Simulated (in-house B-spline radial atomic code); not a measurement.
Ionisation energies along the 3-electron series, configuration [He] 2s1, as differences of self-consistent energies. NIST's values go from ground level to ground level; the uncertainty of those that are theory runs from under 0.1 % in few-electron ions to several per cent in heavy many-electron ones. Computed with a B-spline radial code for spherical atoms: non-relativistic Hartree-Fock, average of the configuration, point nuclei.

For ions that NIST doesn't list, the configuration is carried over from the isoelectronic series.

This level leaves out relativity, spin-orbit splitting included, which matters for heavy ions.

| ion | configuration after | ionisation energy (eV) | IE/(q+1)² (eV) | -ε less Coulomb ΔSCF (eV) | tabulated value (eV) | computed minus tabulated (eV) |
| --- | --- | --- | --- | --- | --- | --- |
| Es96+ | 1s2 | 32272.3 | 3.4299 | 0.011472 | 39451.4 | -7179 |
| Fm97+ | 1s2 | ? | ? | ? | ? | ? |
| Md98+ | 1s2 | 33611.2 | 3.4294 | 0.011484 | 41548 | -7937 |
| No99+ | 1s2 | ? | ? | ? | ? | ? |
| Lr100+ | 1s2 | 34977.4 | 3.4288 | 0.011496 | 43759 | -8782 |
| Rf101+ | 1s2 | ? | ? | ? | - | - |
| Db102+ | 1s2 | 36370.7 | 3.4283 | 0.011508 | - | - |
| Sg103+ | 1s2 | 37077.6 | 3.428 | 0.011513 | - | - |
| Bh104+ | 1s2 | 37791.3 | 3.4278 | 0.011519 | - | - |
| Hs105+ | 1s2 | 38511.8 | 3.4275 | 0.011525 | - | - |

(1) Fill in the row of Fm97+.

(2) Fill in the row of No99+.

(3) Fill in the row of Rf101+.

Answers

(1) ionisation energy (eV): 32938.4; IE/(q+1)² (eV): 3.4297; -ε less Coulomb ΔSCF (eV): 0.011478; tabulated value (eV): 40482.2; computed minus tabulated (eV): -7544.

(2) ionisation energy (eV): 34290.9; IE/(q+1)² (eV): 3.4291; -ε less Coulomb ΔSCF (eV): 0.01149; tabulated value (eV): 42632; computed minus tabulated (eV): -8341.

(3) ionisation energy (eV): 35670.7; IE/(q+1)² (eV): 3.4286; -ε less Coulomb ΔSCF (eV): 0.011502.

Timing: 20 timed runs behind this took 0.01 to 0.03 s of wall time each (median 0.02 s), on one thread (processor not recorded).
